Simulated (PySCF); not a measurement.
**What settings do to a single point of [CmOS]−**

The sound run of [CmOS]− (octet) uses PySCF 2.14.0, UKS PBE0, Cm Stuttgart RSC 1997 with ECP60, O def2-SVP, S def2-SVP; non-relativistic Hamiltonian with scalar-relativistic core potentials where named; density fitting; no spin-orbit coupling, grid (50, 194), threshold 1e-8 Eh and 55 cycles, at the relaxed geometry:

```xyz
3

Cm    0.0000    0.0000    0.1847
O     0.0000    0.0000    2.0499
S     0.0000    0.0000   -2.3093
```

There Cm1 has a Mulliken charge of 0.02 e and the dipole about the centre of mass is 3.60 D. Each run below changes one thing and starts from free metal ions and neutral atoms unless it says otherwise; with 55 cycles, smearing, a level shift and second-order steps follow where DIIS fails, and their cycles count. Energy shifts count from the sound run. On f atoms grids over 110 angular points are at least (60, 302).

```json
{"change": "threshold 1e-06", "outcome": "converged", "cycles": "18", "energy shift (eV)": "0.0000", "largest force component (eV/Å)": "0.00", "charge on Cm1 (e)": "0.02", "dipole about the centre of mass (D)": "3.60"}
{"change": "grid (30, 86)", "outcome": "converged", "cycles": "20", "energy shift (eV)": "-0.0830", "largest force component (eV/Å)": "0.23", "charge on Cm1 (e)": "0.02", "dipole about the centre of mass (D)": "3.58"}
{"change": "spin (2S) set to 15, limit 100 cycles", "outcome": "converged", "cycles": "15", "energy shift (eV)": "15.77", "largest force component (eV/Å)": "9.63", "charge on Cm1 (e)": "-1.44", "dipole about the centre of mass (D)": "18.65"}
```

Problem. How does the run with this change end: start from the bare core Hamiltonian, limit 87 cycles?

Solution. outcome not converged, cycles 87.

Unsound on purpose, so not properties of the compound: spin (2S) set to 15, limit 100 cycles.

Started from ions, an open shell can land on another state than the sound run's, and that then enters the shifts.

Forces carry noise of the integration grid, about 0.01 to 0.03 eV/Å.

The relaxed state is spin-contaminated (spin squared 16.08 against 15.75). Open shells may have lower solutions than the one found.

Time and hardware: 6 timed runs behind this (inputs of 3 atoms; 1 unconverged or failed) lasted 6.6 to 25 s of wall time each (median 14 s), on 4 threads of Intel Xeon Platinum 8259CL (Skylake/Cascade Lake). The hosts were shared with other jobs, which can slow a run.
